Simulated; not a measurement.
All-electron atom: Es30+ in [Xe] 4f14 5d1.

Method: scalar-relativistic Kohn-Sham, PBEsol, spin-polarised, spherical densities, finite nucleus; open shells are filled with parallel spins first (spin-orbit coupling, left out, can overturn this in heavy ions); Fermi nuclear charge, rms radius 5.85 fm (estimated from 0.836 A^(1/3) + 0.57 fm); computed with a radial shooting solver on a logarithmic mesh with Libxc functionals.

Energy parts (hartree):
| part | energy |
|---|---|
| total | -33407.5772 |
| kinetic | 40672.4760 |
| electron-nucleus | -83580.8092 |
| Hartree | 9997.5460 |
| exchange-correlation | -496.7900 |

Orbitals (lengths in bohr, moments of r in powers of bohr):
orbital,occ.,eigenvalue (hartree),<r^2>
1s up,1,-5138.203,0.0002115
1s down,1,-5138.203,0.0002115
2s up,1,-1014.777,0.003126
2s down,1,-1014.763,0.003126
2p up,3,-825.8932,0.002916
2p down,3,-825.8814,0.002916
3s up,1,-285.3989,0.02002
3s down,1,-285.3923,0.02002
3p up,3,-233.7956,0.02214
3p down,3,-233.7886,0.02213
3d up,5,-194.0277,0.01854
3d down,5,-194.0172,0.01854
4s up,1,-97.97065,0.09009
4s down,1,-97.95826,0.09008
4p up,3,-81.02251,0.1068
4p down,3,-81.01044,0.1068
4d up,5,-65.78802,0.1143
4d down,5,-65.77348,0.1142
4f up,7,-50.39691,0.1059
4f down,7,-50.38188,0.1058
5s up,1,-43.98193,0.3346
5s down,1,-43.91625,0.3341
5p up,3,-37.93887,0.4033
5p down,3,-37.86285,0.4030
5d up,1,-31.99120,0.4721
5d down,0,-31.91165,0.4721

The highest occupied level is 5d up at -870.52 eV. Spin moment in Bohr magnetons: 1. The electron density at the nucleus is 1.254e+07 e/bohr^3 (large components only). The spin density at the nucleus is -54.75 e/bohr^3 (1s -1.68, 2s -11.62, 3s 1.32, 4s 7.65, 5s -50.43). The density falls to 0.001 e/bohr^3 at r = 1.42 bohr. For comparison, the ionisation energy in NIST's Atomic Spectra Database is 895 eV (theoretical). In exact Kohn-Sham theory the highest level is minus the ionisation energy, but local and semilocal functionals leave it too shallow, through self-interaction and a potential that decays too fast; potentials with the right tail come closer.

Timing: the calculation behind this took 0.24 s of wall time on one thread (processor not recorded).
